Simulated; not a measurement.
Spin states of [In(Et)2]+ (C[CH2][In+][CH2]C). Each multiplicity (1, 3) was relaxed separately from this start (or a copy with other small noise):

```xyz
15

In    -0.0062     0.0554     0.0338
C     -0.2888    -0.7378     2.3010
C      0.2384    -2.1780     2.4132
H     -1.3478    -0.6144     2.4760
H      0.3140     0.0192     2.8420
H      1.2761    -2.2524     2.1772
H     -0.3123    -2.8196     1.7763
H      0.0733    -2.4737     3.4530
C      0.2344     0.7696    -2.2872
C     -0.2058     2.1579    -2.4368
H     -0.3290    -0.0497    -2.8308
H      1.3349     0.5809    -2.4260
H      0.3619     2.8455    -1.8455
H     -1.2466     2.2584    -2.1611
H     -0.0964     2.4387    -3.4850
```

Charge 1. Energies are electronic, without zero-point terms. Only these multiplicities were tried. The multiplicity alone is fixed; the spatial state is the one that the search reached.

Question: Give the order of the spin states from PBE0/def2-TZVP with def2 ECPs (unrestricted).

Answer: Singlet < triplet. The singlet lies lowest; the triplet follows 36.1 kcal/mol above it.

```tsv
state	ΔE (kcal/mol)	<S²>	point group	bonding	Hessian
singlet	0.0	0.00	C2h	same bonds, linear	not proven a minimum (small imaginary modes left: 11i cm⁻¹)
triplet	36.1	2.02	C1	same bonds, bent, 92°	minimum
```

- singlet: distances In1–C2 2.122 Å, In1–C9 2.122 Å; angles at In1 180°.
- triplet: distances In1–C2 2.521 Å, In1–C9 2.517 Å; angles at In1 92°.

Spin–orbit coupling is left out, which matters for heavy atoms.
